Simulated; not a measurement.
InMe2(TeMe) (C₃H₉InTe). Charge 0, multiplicity 1. Geometry PBE-D4/def2-SVP, basis def2-TZVP.

```csv
run,HOMO (eV),LUMO (eV)
A,-5.56,-1.42
B,-6.09,-0.95
C,-5.95,-1.07
D,-5.75,-1.31
E,-4.99,-1.74
F,-5.21,-1.53
```

In the def2 sets In, Te take a core potential; there is no spin–orbit coupling. B3LYP takes the VWN-RPA correlation. HSE06 is defined as in plane-wave codes, on full-range PBE exchange.

Problem. The runs used B3LYP, HSE06, PBE, PBE0, r2SCAN, r2SCAN0. Estimate which is which.

Solution. A HSE06 (range-separated); B r2SCAN0 (25 % exact exchange); C PBE0 (25 % exact exchange); D B3LYP (20 % exact exchange); E PBE (0 % exact exchange); F r2SCAN (0 % exact exchange). Exact exchange lowers occupied and raises empty levels; among semilocal functionals meta-GGAs tend to open the gap a little, and such runs are hard to tell apart. The gap grows from 3.26 eV (PBE) to 5.15 eV (r2SCAN0).

Cost: 6 timed runs behind this (inputs of 14 atoms) took 5.5 to 11 s of wall time each (median 8 s), on 2 threads of AMD EPYC 7R13. Among them: PBE-D4/def2-TZVP single point, 5.5 s. The hosts were shared with other jobs. The program was a development build.
